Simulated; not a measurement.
An input meant for Ga(THF)Et3 (C₁₀H₂₃GaO) (charge 0, singlet).

```yaml
crystal:
  periodic: [true, true, true]
  atoms:
    - {symbol: Ga, position_ang: [-0.338988, -0.185331, -0.915532]}
    - {symbol: O, position_ang: [-0.458748, -0.164200, 1.291125]}
    - {symbol: C, position_ang: [-0.123445, 1.035508, 2.027166]}
    - {symbol: C, position_ang: [1.144400, 0.703997, 2.848916]}
    - {symbol: C, position_ang: [1.414784, -0.789527, 2.550571]}
    - {symbol: C, position_ang: [0.067651, -1.284856, 2.028746]}
    - {symbol: H, position_ang: [-0.983564, 1.299743, 2.679895]}
    - {symbol: H, position_ang: [0.014776, 1.844243, 1.285565]}
    - {symbol: H, position_ang: [2.002758, 1.337608, 2.554647]}
    - {symbol: H, position_ang: [0.962454, 0.874798, 3.928400]}
    - {symbol: H, position_ang: [2.181984, -0.896792, 1.758782]}
    - {symbol: H, position_ang: [1.758140, -1.352507, 3.440170]}
    - {symbol: H, position_ang: [0.121508, -2.142290, 1.331871]}
    - {symbol: H, position_ang: [-0.635406, -1.536741, 2.856180]}
    - {symbol: C, position_ang: [1.667772, -0.246988, -1.108996]}
    - {symbol: C, position_ang: [2.114012, -0.237988, -2.578915]}
    - {symbol: H, position_ang: [2.059908, -1.158802, -0.605238]}
    - {symbol: H, position_ang: [2.117035, 0.619148, -0.572818]}
    - {symbol: H, position_ang: [3.219827, -0.270999, -2.699392]}
    - {symbol: H, position_ang: [1.707938, -1.107161, -3.139704]}
    - {symbol: H, position_ang: [1.764441, 0.671953, -3.112561]}
    - {symbol: C, position_ang: [-1.258830, 1.572860, -1.262622]}
    - {symbol: C, position_ang: [-0.335454, 2.780689, -1.461663]}
    - {symbol: H, position_ang: [-1.982850, 1.761534, -0.438018]}
    - {symbol: H, position_ang: [-1.895925, 1.429480, -2.164307]}
    - {symbol: H, position_ang: [-0.886742, 3.726787, -1.659961]}
    - {symbol: H, position_ang: [0.309880, 2.971764, -0.575446]}
    - {symbol: H, position_ang: [0.361389, 2.631450, -2.313559]}
    - {symbol: C, position_ang: [-1.403502, -1.869380, -1.174946]}
    - {symbol: C, position_ang: [-2.807325, -1.825905, -0.559656]}
    - {symbol: H, position_ang: [-0.834728, -2.749299, -0.798313]}
    - {symbol: H, position_ang: [-1.473996, -2.029877, -2.275071]}
    - {symbol: H, position_ang: [-3.398024, -2.749731, -0.749054]}
    - {symbol: H, position_ang: [-2.771410, -1.686675, 0.542209]}
    - {symbol: H, position_ang: [-3.401709, -0.976487, -0.958471]}
basis:
  gaussian: {orbitals: def2-SVPD}
hamiltonian: {xc: {name: r2SCANh}}
scf: {omitted_lower_state_checks: [starts]}
output: {forces: true}
```

```sh
$ dft run in.yaml --threads 4 --pin off --events-out ev --progress --plain --max-ram 6963MiB
```

It prints (some lines left out):

```
Error: YAML parse error: error: line 2 column 3: crystal: missing field `lattice` (a structure is typed as `lattice` and `atoms`, a molecule's as `atoms` in Å alone, or read from a run's directory, `checkpoint`)
 --> <input>:2:3
  |
1 | crystal:
2 |   periodic: [true, true, true]
  |   ^ crystal: missing field `lattice` (a structure is typed as `lattice` and `atoms`, a molecule's as `atoms` in Å alone, or read from a run's directory, `checkpoint`)
3 |   atoms:
4 |     - {symbol: Ga, position_ang: [-0.338988, -0.185331, -0.915532]}
  |
```

Question: Something in this input is off. What?

Answer: The species is marked periodic without a cell. The input was rejected before any iteration.

Time and hardware: the calculation behind this (35 atoms in its input) lasted 0.05 s of wall time on 4 threads of Arm Neoverse V1. The host was shared with other jobs. The program was a development build.
